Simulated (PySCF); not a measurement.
Nuclear quadrupole coupling in `CC#[C][GeH2][GeH2][GeH3]`

Species: C3H10Ge3.
Structure used (PBE0-D3(BJ)/def2-SVP), in Å, numbered top down from 1:
```
atom  x, y, z in Å
C1     2.8241   -1.7019    0.2756
C2     2.0225   -0.5475   -0.0868
C3     1.3597    0.4275   -0.3963
Ge4    0.1947    1.8635   -0.8145
Ge5   -1.8049    1.5209    0.5110
Ge6   -2.4063   -0.8244    0.4168
H7     3.2991   -2.1481   -0.6121
H8     2.2056   -2.4776    0.7539
H9     3.6218   -1.4227    0.9815
H10    0.8924    3.2000   -0.5043
H11   -0.1396    1.8059   -2.3167
H12   -2.9602    2.3980   -0.0149
H13   -1.5292    1.9215    1.9745
H14   -2.5456   -1.2722   -1.0501
H15   -3.7435   -1.0780    1.1391
H16   -1.3098   -1.6679    1.0906
```

Field gradients from the PBE0/pcSseg-1 density (PySCF, non-relativistic), principal values in atomic units, ordered |Vxx| ≤ |Vyy| ≤ |Vzz|:

```json
{"atom": "Ge4", "Vxx": "-0.1091", "Vyy": "-0.4352", "Vzz": "0.5444"}
{"atom": "Ge5", "Vxx": "-0.0762", "Vyy": "-0.2027", "Vzz": "0.2788"}
{"atom": "Ge6", "Vxx": "-0.1255", "Vyy": "-0.1677", "Vzz": "0.2932"}
```

Find the asymmetry η = (Vxx − Vyy)/Vzz and the couplings χ = eQV/h (234.96 MHz × Q in barn × V in au), with Q(73Ge) = −0.196 b.

```tsv
atom	environment	nucleus	η	χzz (MHz)	χxx (MHz)	χyy (MHz)
Ge4	germanium bonded to C, Ge and 2 H	73Ge	0.60	-25.07	5.03	20.04
Ge5	germanium bonded to 2 Ge and 2 H	73Ge	0.45	-12.84	3.51	9.33
Ge6	germanium bonded to Ge and 3 H	73Ge	0.14	-13.50	5.78	7.72
```

The tensor is traceless: Vxx + Vyy + Vzz = 0.

What is Vzz at Ge5 in SI units (1 au = 9.71736 × 10²¹ V/m²)?

0.2788 au = 2.709 × 10²¹ V/m².

What couplings would deuterons (Q(2H) = 0.00286 b) have in place of the hydrogens, at this geometry?

```
atom  bonded to  bond length (Å)  Vzz (au)     η  χzz (kHz)
  H7         C1            1.101    0.2883  0.03        194
  H8         C1            1.101    0.2880  0.03        194
  H9         C1            1.101    0.2883  0.03        194
 H10        Ge4            1.539    0.1338  0.02         90
 H11        Ge4            1.540    0.1335  0.02         90
 H12        Ge5            1.543    0.1336  0.01         90
 H13        Ge5            1.542    0.1338  0.01         90
 H14        Ge6            1.540    0.1340  0.00         90
 H15        Ge6            1.541    0.1340  0.01         90
 H16        Ge6            1.539    0.1352  0.01         91
```

Geometry: PBE0-D3(BJ)/def2-SVP, one conformer, isolated molecule. The calculation is non-relativistic, for germanium too. The small basis limits the accuracy of the gradients.

The run behind these numbers computed NMR shieldings as well. On one thread, Arm Neoverse V2 (aarch64), no GPU, shared host with 96 logical CPUs at a one-minute load of 45, this took 51 s and 1.3 GiB of memory at its peak.
